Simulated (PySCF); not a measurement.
## Property card for `C[SiH]1C[SiH2]C1`

C₃H₁₀Si₂.
Z-matrix (Å and degrees, PBE0-D3(BJ)/def2-SVP geometry), rows numbered from 1:
```
C 
Si  1  1.8762
C   2  1.9085  1  113.65
Si  3  1.9042  2   87.90  1  -114.19
C   4  1.9043  3   92.17  2    -2.76
H   1  1.1012  2  110.99  3   -68.89
H   1  1.1012  2  111.02  3   170.78
H   1  1.1014  2  110.49  3    50.93
H   2  1.4987  1  110.33  3   128.29
H   3  1.1009  2  115.28  1     3.28
H   3  1.1008  2  114.88  1   129.99
H   4  1.4968  3  114.13  2  -120.55
H   4  1.4971  3  113.60  2   114.21
H   5  1.1009  2  115.23  1    -3.20
H   5  1.1008  2  114.92  1  -129.90
```

Structural features include: Si–H bond and C–Si bond.

PBE0-D3(BJ)/def2-SVP geometry optimisation, gas phase (PySCF):

- Point group: Cs
- Rotational constants A, B, C: 5.469, 2.171, 1.895 GHz

From CAM-B3LYP/def2-SVPD ground state, ΔSCF and vertical TDDFT (core frozen in the response) (PySCF):

- Dipole moment: 0.72 D
- HOMO energy: -8.77 eV
- LUMO energy: 1.17 eV
- HOMO–LUMO gap: 9.94 eV
- Lowest singlet excitation: 6.64 eV (187 nm, f = 0.001)
- Strongest line among the 10 lowest singlet transitions: S7 at 7.84 eV (158 nm, f = 0.185)
- Lowest triplet excitation (Tamm–Dancoff): 6.42 eV
- Static isotropic polarisability: 87.3 au
- Vertical ionisation energy: 9.46 eV
- Electronic spatial extent ⟨r²⟩ about the centre of nuclear charge: 760 bohr²

**KT2/pcSseg-2 ground state and GIAO shieldings, non-relativistic (PySCF)**

- 13C chemical shifts (computed TMS as zero) by class: 1.6 (C1), -3.3 (C3/C5) ppm
- 1H chemical shifts (computed TMS as zero) by class: 5.59 (H9), 5.31 (H12), 5.25 (H13), 0.74 (H11/H15), 0.43 (H6/H7/H8), 0.36 (H10/H14) ppm
- Isotropic shieldings of nuclei other than C and H, by class: 349 (Si2), 384 (Si4) ppm

delta-SCF UKS SCAN, pcX-2 on the ionised atom, pcseg-1 elsewhere, spin-free X2C; 2p3/2 from a spin–orbit splitting computed afterwards within the 2p shell (PySCF):

* Core binding energies: Si2p3/2 106.2 (Si2), Si2p3/2 106.3 (Si4), C1s 289.3 (C3/C5), C1s 290.1 (C1), Si1s 1846.0 (Si2), Si1s 1846.1 (Si4) eV

Monoisotopic mass from the formula: 102.0321 u.

S1 lies 3.30 eV below the HOMO–LUMO gap. With B = h/(8π²I), that is 505.379 GHz u Å² over I, the principal moments of inertia are 92.4, 232.8 and 266.7 u Å² (most abundant isotopes); the inertial defect Ic − Ia − Ib is -58.5 u Å² (zero for a rigid planar frame, negative otherwise). The largest Löwdin shares of the HOMO are 0.19 on C3, 0.19 on C5, 0.16 on Si4 and 0.15 on Si2. No computed singlet falls in the visible range (750 to 380 nm, 1.65 to 3.26 eV); S1 lies 3.38 eV above its blue end. In atomic units the dipole is 0.28 e·bohr (1 au = 2.5417 D).

Timing: 4 timed runs behind this (inputs of 15 atoms) took 31 to 79 s of wall time each, on one thread of Arm Neoverse V1. Among them: PBE0-D3(BJ)/def2-SVP geometry optimisation, 31 s; KT2/pcSseg-2 NMR shielding, 71 s; TDDFT CAM-B3LYP/def2-SVPD, 79 s. The times give a sense of scale, and aren't a controlled comparison. The hosts were shared with other jobs.
